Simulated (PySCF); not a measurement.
## Magnetisability: (OMe)2Al-NH-SiH3

Geometry (Å), atoms numbered from 1 in this order:
```xyz
17

Al   -0.1913    0.2750    0.1717
O    -0.9890   -1.1208   -0.1928
C    -1.3679   -2.3987   -0.6049
O    -0.9525    1.5840    0.8207
C    -1.7601    2.5810    1.3668
N     1.5804    0.4563   -0.1183
Si    2.7756   -0.5681   -0.8464
H    -2.2956   -2.3408   -1.1817
H    -0.5920   -2.8498   -1.2287
H    -1.5336   -3.0370    0.2673
H    -2.7971    2.2438    1.4400
H    -1.4028    2.8405    2.3673
H    -1.7238    3.4737    0.7359
H     1.9148    1.3828    0.1063
H     2.9984   -0.2057   -2.2555
H     2.3147   -1.9523   -0.7522
H     4.0217   -0.3640   -0.0954
```

Method used: GIAO PBE0/def2-SVP magnetisability, rotational g tensor and spin-rotation constants, non-relativistic, gas phase (PySCF 2.14.0). Geometry: GFN2-xTB.

Question: How diamagnetic is it, and how anisotropic?

Answer: Isotropic -1268 × 10⁻³⁰ J/T², or -76.4 × 10⁻⁶ cm³/mol; principal values -1434, -1206, -1164 × 10⁻³⁰ J/T², anisotropy 252 × 10⁻³⁰ J/T² (root of half the summed squared differences of the principal values). The susceptibility is in cgs units.

Question: Split it along the inertial axes a, b, c into diamagnetic and paramagnetic parts about the centre of mass, with the quadrupole moment.

Answer: 
```
axis  χ (10⁻⁶ cm³/mol)  diamagnetic (10⁻⁶ cm³/mol)  paramagnetic (10⁻⁶ cm³/mol)  summed x² of all electrons (Å²)  quadrupole Θ (D Å)
   a             -83.4                      -770.2                        686.8                            287.3               -2.15
   b             -75.5                     -1293.8                       1218.3                            163.9               +4.12
   c             -70.1                     -1913.9                       1843.8                             17.7               -1.96
```
Anisotropies 2χaa − χbb − χcc = -21.2 and 2χbb − χaa − χcc = +2.4 × 10⁻⁶ cm³/mol. Θ is traceless in Buckingham's convention.

Question: And the rotational g tensor?

Answer: 
| axis | rotational constant (GHz) | g | nuclear part | electronic part |
| --- | --- | --- | --- | --- |
| a | 1.9147 | -0.0106 | 0.6072 | -0.6178 |
| b | 1.0382 | -0.0114 | 0.5828 | -0.5942 |
| c | 0.6843 | -0.0081 | 0.5847 | -0.5928 |

Asymmetric top; isotopes 27Al, 12C, 1H, 14N, 16O, 28Si; no vibrational averaging.

Time and hardware: the PySCF run behind this (17 atoms in its input) took 22 s on one thread of Arm Neoverse V2, with a peak memory of 0.7 GiB. The host was shared with other jobs, which can slow a run.
